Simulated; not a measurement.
The numbers below are computed, except where a source is named.
Electron density at the nucleus (e/bohr^3) across the periodic table, ions of charge +3 in their NIST ground configurations, period by period with the f blocks last; some elements are not shown. Level of theory: Dirac Kohn-Sham, BLYP, spin-unpolarised, spherical densities, finite nucleus; open shells are shared between the two j in proportion to 2j + 1; Fermi nuclear charge, rms radius of each element as measured or else 0.836 A^(1/3) + 0.57 fm (a radial shooting solver on a logarithmic mesh with Libxc functionals).

B 71.1  C 130  N 217  O 329  F 474  Ne 658
Mg 1.16e+03  Al 1.5e+03  Si 1.91e+03  P 2.4e+03  S 2.96e+03  Cl 3.6e+03  Ar 4.35e+03
K 5.2e+03  Ca 6.17e+03  Sc 7.26e+03  Ti 8.5e+03  V 9.89e+03  Cr 1.14e+04  Mn 1.32e+04  Fe 1.51e+04  Co 1.72e+04  Ni 1.96e+04  Cu 2.22e+04  Zn 2.51e+04  Ga 2.82e+04  Ge 3.17e+04  As 3.56e+04  Se 3.98e+04  Br 4.44e+04  Kr 4.94e+04
Rb 5.5e+04  Sr 6.1e+04  Zr 7.48e+04  Nb 8.25e+04  Mo 9.09e+04  Tc 1e+05  Ru 1.1e+05  Rh 1.21e+05  Pd 1.33e+05  Ag 1.46e+05  Cd 1.6e+05  In 1.75e+05  Sn 1.91e+05  Sb 2.09e+05  Te 2.28e+05  I 2.49e+05  Xe 2.72e+05
Cs 2.96e+05  Ba 3.23e+05  Lu 1.11e+06  Hf 1.21e+06  Ta 1.31e+06  W 1.42e+06  Re 1.55e+06  Os 1.68e+06  Ir 1.82e+06  Pt 1.98e+06  Au 2.14e+06  Hg 2.32e+06  Tl 2.52e+06  Pb 2.74e+06  Bi 2.97e+06  Po 3.22e+06  At 3.5e+06  Rn 3.76e+06
Fr 4.09e+06  Ra 4.44e+06  Lr 1.57e+07  Rf 1.72e+07  Db 1.88e+07  Sg 2.05e+07  Bh 2.24e+07  Hs 2.46e+07
La 3.52e+05  Ce 3.83e+05  Pr 4.17e+05  Nd 4.54e+05  Pm 4.93e+05  Sm 5.33e+05  Eu 5.79e+05  Gd 6.29e+05  Tb 6.87e+05  Dy 7.41e+05  Ho 8.06e+05  Er 8.73e+05  Tm 9.5e+05  Yb 1.03e+06
Ac 4.85e+06  Th 5.22e+06  Pa 5.72e+06  U 6.14e+06  Np 6.76e+06  Pu 7.25e+06  Am 7.89e+06  Cm 8.67e+06  Bk 9.46e+06  Cf 1.03e+07  Es 1.12e+07  Fm 1.22e+07  Md 1.33e+07  No 1.45e+07

Time and hardware: 102 timed runs behind this took 0.03 to 3.4 s of wall time each (median 0.15 s), on one thread (processor not recorded).
